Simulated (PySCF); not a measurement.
Gas-phase reaction: 3 Ga(CH3)2NH2 + 2 C2H3 (vinyl) → 3 GaH3.NH3 + 2 C5H6 (cyclopentadiene)

Computed with PySCF and rigid-rotor harmonic-oscillator thermochemistry at 1 bar. † marks an energy on the PBE0/def2-TZVP geometry and frequencies; other levels use their own. Open shells (unrestricted): C2H3 (vinyl) (multiplicity 2); the rest are closed-shell singlets. Ga: all electrons, no relativistic terms. Adducts (GaH3.NH3) have no counterpoise correction, and HF, PBE, BLYP, B3LYP and PBE0 lack dispersion. Ga(CH3)2NH2, GaH3.NH3: computed as isolated molecules; such fragments, hydroxides, amides, oligomers or adducts are transient or little studied in the gas.

r2SCAN/def2-TZVP† gives ΔH°(298 K) = -114 kJ.

Q: What do PBE/def2-SVP, LDA/def2-TZVP†, PBE/def2-TZVP† give?

A: PBE/def2-SVP: -223 kJ; LDA/def2-TZVP†: -254 kJ; PBE/def2-TZVP†: -141 kJ. For scale, ΔH°(298 K) is -114 kJ at this level, -153 kJ at ωB97M-V/def2-TZVP†, and runs from -254 to -77 kJ over the 13 levels computed.
